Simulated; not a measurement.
GeC₅. The state is a singlet with charge 0. Geometry PBE-D4/def2-SVP, basis def2-TZVP.

Cartesian coordinates in Å:
```
Ge -0.431 -0.801 1.628
C 0.731 0.766 0.669
C -0.959 -0.168 -0.199
C -0.043 -0.248 -1.423
C 0.002 0.967 -0.519
C 0.700 -0.515 -0.157
```

| run | HOMO (eV) | LUMO (eV) |
| --- | --- | --- |
| A | -6.67 | -3.96 |
| B | -6.41 | -3.98 |
| C | -7.57 | -3.24 |
| D | -6.27 | -3.84 |

Another isomer (singlet) lies 1.81 eV lower at PBE0-D4/def2-TZVP; other spin states weren't run for this one.

Task: The runs used BLYP, PBE, PBE0, r2SCAN. Estimate which is which.

Result: A r2SCAN (0 % exact exchange); B PBE (0 % exact exchange); C PBE0 (25 % exact exchange); D BLYP (0 % exact exchange). Exact exchange lowers occupied and raises empty levels; among semilocal functionals meta-GGAs tend to open the gap a little, and such runs are hard to tell apart. The gap grows from 2.43 eV (PBE) to 4.33 eV (PBE0). The restricted singlet is unstable towards broken spin symmetry in Hartree–Fock (as tested in another run); at r2SCAN-D4/def2-TZVP, PBE-D4/def2-TZVP, PBE0-D4/def2-TZVP, BLYP-D4/def2-TZVP this wasn't settled.

Wall time of the runs with 6 atoms in the input: BLYP-D4/def2-TZVP single point, 2.2 s; PBE-D4/def2-TZVP single point, 2.4 s; PBE0-D4/def2-TZVP single point, 3 s; r2SCAN-D4/def2-TZVP single point, 4.5 s. They ran on 4 threads of Arm Neoverse V1. Each time covers all that its run computed. The hosts were shared, and the program was a development build.
